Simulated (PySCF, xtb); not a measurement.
C₆H₁₂, SMILES CC(C)C1CC1. Other conformers were not sampled.

Harmonic wavenumbers (cm⁻¹) from xtb with GFN2-xTB at its own minimum, in rising order: 50, 199, 224, 251, 282, 374, 437, 526, 764, 804, 859, 937, 944, 973, 984, 1023, 1063, 1070, 1075, 1114, 1129, 1157, 1162, 1199, 1276, 1314, 1343, 1391, 1407, 1421, 1443, 1493, 1500, 1503, 1508, 1515, 2906, 3019, 3028, 3032, 3033, 3038, 3041, 3045, 3082, 3089, 3100, 3116.

Task: What does PySCF with B3LYP-D3(BJ)/def2-SVP give at its own minimum? (Estimate from the structure and the level; the computed values follow.)

Result: 57, 222, 251, 261, 283, 373, 444, 525, 719, 787, 826, 885, 915, 928, 956, 979, 1045, 1060, 1069, 1115, 1138, 1160, 1182, 1199, 1244, 1332, 1359, 1383, 1394, 1412, 1436, 1461, 1467, 1479, 1487, 1502, 3003, 3020, 3031, 3100, 3104, 3107, 3115, 3120, 3123, 3128, 3207, 3217. Paired by order, the mean absolute difference is 29 cm⁻¹ and the zero-point energies are 103.3 and 103.8 kcal/mol.
